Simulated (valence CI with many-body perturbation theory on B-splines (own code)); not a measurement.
Results of a calculation; reference values are marked as such.
**Sensitivity of CI+MBPT for Cn80+**

Method: configuration interaction combined with many-body perturbation theory (CI+MBPT): four valence electrons over a frozen Dirac-Fock core [Ar] 3d10, radial functions for each j: 6 s, 6 p, 5 d, 3 f, 1 g, with the one-electron correlation potential Σ1, the two-electron term Σ2, the three-electron term Σ3, Breit, model QED; selected CI, second order for the rest, scaled by the run's own slope (own B-spline code, finite nucleus).

The last digits are not significant, and no measured levels were compared; by estimate large intervals hold to a few tenths of a per cent, small ones and those within an open d or f shell to about a per cent. The start configuration was taken from a lighter ion of the sequence.

The reference run has the lowest level (4s^2 4p1/2^2) J=0 and an ionisation energy of 7649.99 eV. Its largest variational space holds 9997 state functions.

Levels are named by their leading jj configuration (3d3/2^4 stands for four electrons in 3d with j = 3/2), which in mixed levels can hold well under half, so a name can repeat and another be missing.

Changed runs:
A. QED terms on → off
B. lowest core n in screening and Σ2 1 → 3
C. Breit term on → off; QED terms on → off
D. scale of Σ1 1 → 0 (bad on purpose)

Excitation energies of the reference run in cm⁻¹, and shifts in cm⁻¹:

| Level | Reference | A | B | C | D |
| --- | --- | --- | --- | --- | --- |
| (4s^2 4p1/2 4p3/2) J=1 | 7642210 | -1.5 | -28 | +84420 | -7369 |
| (4s^2 4p1/2 4p3/2) J=2 | 7697430 | +24 | -18 | +86248 | -7360 |
| (4s 4p1/2^2 4p3/2) J=2 | 9338900 | +47969 | -6.6 | +82743 | -4769 |
| (4s 4p1/2^2 4p3/2) J=1 | 9534830 | +46376 | +135 | +82346 | -4706 |
| (4s^2 4p1/2 4d3/2) J=2 | 10019400 | +16693 | +20 | +104866 | -3326 |
| (4s^2 4p1/2 4d3/2) J=1 | 10305100 | +18302 | +307 | +102794 | -3457 |
| (4s^2 4p1/2 4d5/2) J=2 | 11541800 | +14082 | +173 | +120430 | -5807 |
| (4s^2 4p1/2 4d5/2) J=3 | 11562700 | +13892 | +139 | +123340 | -5814 |
| (4s 4p1/2^2 4d3/2) J=1 | 11734800 | +64780 | +59 | +98316 | -737 |
| (4s 4p1/2^2 4d3/2) J=2 | 11797000 | +64674 | +74 | +100301 | -754 |
| (4s 4p1/2^2 4d5/2) J=3 | 13220300 | +61537 | +186 | +119522 | -3255 |
| (4s 4p1/2^2 4d5/2) J=2 | 13337100 | +61849 | +195 | +117142 | -3229 |
| Ionisation energy (eV) | 7649.99 | +1.74 | +0.015 | +19.50 | -2.73 |

Timing: 4 timed runs behind this took 20 to 26 s of wall time each, on one thread of Arm Neoverse V1. The hosts were shared with other jobs.
